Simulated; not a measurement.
Species: neutral protactinium. Configuration: [Rn] 5f2 6d1 7s2. Method: Dirac Kohn-Sham, PBE, spin-unpolarised, spherical densities, point nucleus; open shells fill j = l - 1/2 first; computed with a radial shooting solver on a logarithmic mesh with Libxc functionals.

Radial electron density D(r) = 4 pi r^2 rho(r):

r (bohr),D(r) (e/bohr)
0.001981,50.93
0.002325,60.73
0.002728,71.63
0.003227,84.03
0.003787,96.37
0.004444,108.6
0.005215,120.0
0.00612,129.7
0.007182,136.7
0.008428,140.1
0.00989,139.8
0.01161,136.0
0.01362,130.2
0.01598,124.9
0.01876,123.1
0.02201,127.3
0.02583,138.2
0.03031,153.6
0.03557,168.3
0.04174,175.6
0.04899,171.5
0.05749,158.3
0.06746,144.9
0.07917,142.1
0.09365,153.6
0.1099,167.6
0.129,167.4
0.1513,146.4
0.1776,117.9
0.2084,103.7
0.2446,110.6
0.287,121.3
0.3368,114.5
0.3953,88.41
0.4638,60.15
0.5443,43.98
0.6388,38.58
0.7496,34.60
0.8797,27.49
1.032,19.60
1.211,13.97
1.422,10.70
1.668,8.276
1.958,5.904
2.297,3.805
2.718,2.299
3.189,1.508
3.743,1.062
4.392,0.7328
5.154,0.4457
6.048,0.2256
7.098,0.09295
8.329,0.03039
9.775,0.007579
11.47,0.001391
13.46,0.0001839

D(r) has 4 maxima, at r = 0.00898, 0.0428, 0.119, 0.296 bohr, and minima at 0.0183, 0.0755, 0.212 bohr, inside which lie 2.06, 10.91, 30.10 electrons.

Timing: the calculation behind this took 0.27 s on one thread (processor not recorded).
